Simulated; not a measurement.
Reaction (formal exchange of groups at a Ga–F bond): `C[O][Ga]([F])[SH]` + CH₄ → `C[O][Ga]([CH3])[SH]` + H–F

Program: an electronic-structure code. Geometries: PBE0-D4/def2-TZVP. ΔE: electronic, gas phase. CCSD(T)/CBS is the MP2 limit (def2-TZVPP, def2-QZVPP) plus CCSD(T) − MP2 in def2-TZVPP, frozen cores. This one scheme is used for every species. DFT in def2-TZVPP. For Ga outer-core shells are correlated without core-valence functions, which leaves a few kJ/mol of doubt a bond. Scalar relativity is left out up to krypton. Each species was taken in one conformer, which may not be the lowest.

`C[O][Ga]([F])[SH]`:

Cartesian coordinates in Å:
```
C -0.681 -1.233 0.798
O -0.539 0.115 0.397
Ga 0.724 0.654 -0.710
F 1.818 -0.572 -1.314
S 0.963 2.718 -1.334
H 0.055 -1.898 0.335
H -0.571 -1.302 1.885
H -1.681 -1.586 0.530
H -0.088 3.104 -0.588
```

CH₄:

```xyz
5

C     0.000    0.000    0.000
H    -0.275    0.414   -0.969
H     1.034   -0.342   -0.032
H    -0.654   -0.840    0.235
H    -0.105    0.768    0.766
```

`C[O][Ga]([CH3])[SH]`:

Z-matrix (Å, degrees):
```
C
O 1 1.402
H 1 1.099 2 113.5
H 1 1.096 2 110.1 3 120.6
H 1 1.096 2 110.1 3 -120.6
Ga 2 1.787 1 123.2 3 -0.5
S 6 2.195 2 111.1 1 -179.9
C 6 1.954 2 122.5 1 0.1
H 7 1.344 6 92.0 2 0.0
H 8 1.090 6 110.7 2 -179.5
H 8 1.092 6 110.2 2 60.2
H 8 1.092 6 110.2 2 -59.0
```

H–F:

Cartesian coordinates in Å:
```
F 0.452 0.005 0.083
H -0.452 -0.005 -0.083
```

| level | ΔE (eV) |
| --- | --- |
| ωB97M-V | 0.96 |
| HF/def2-QZVPP | 1.22 |

(1) What does CCSD(T)/CBS give? (Estimate.)

Largest T1 diagnostic among the species: 0.014.

## Answers

(1) Computed: +0.86 eV. The listed levels differ from it by 0.10, 0.36 eV.

The D4 term adds −0.07 eV with B3LYP and −0.04 eV with PBE0; it sums over pairs of atoms, weighted by their polarisabilities, and B3LYP, whose exchange is more repulsive, gets the larger term. At CCSD(T), def2-SVP lies +0.33 eV from the extrapolated value and def2-TZVPP +0.07 eV. Leaving LDA and LC-ωPBE aside and taking each functional with its dispersion term where it has one, the values, not all of them listed here, spread over 0.20 eV, from HSE06-D4 to B97M-V. LDA lies −0.12 eV from PBE without D4.

B3LYP here is the variant with VWN-RPA as its local correlation; programs differ in this.

CCSD(T)/CBS has its own doubt, a few kJ/mol and more with outer-core shells, so smaller differences from it don't rank the levels.

Wall times of runs on species here (2 to 12 atoms): CCSD(T)/def2-TZVPP single point (4 runs), 0.25 to 19 s each on 2 threads, plus one NVIDIA H100 GPU for 2 of the runs; CCSD(T)/def2-QZVPP single point (3 runs), 0.75 s to 5.4 min each on 2 threads, plus one NVIDIA H100 GPU for one of the runs; PBE0-D4/def2-TZVP relaxation (4 runs), 0.76 to 37 s each on 2 threads, plus one NVIDIA H100 GPU for 2 of the runs; PBE0-D4/def2-TZVP vibrational analysis (4 runs), 1.2 s to 3.4 min each on 2 threads, plus one NVIDIA H100 GPU for 2 of the runs. The processor was AMD EPYC 7R13 (where recorded). Some hosts and some GPUs were shared with other jobs. The program was a development build.
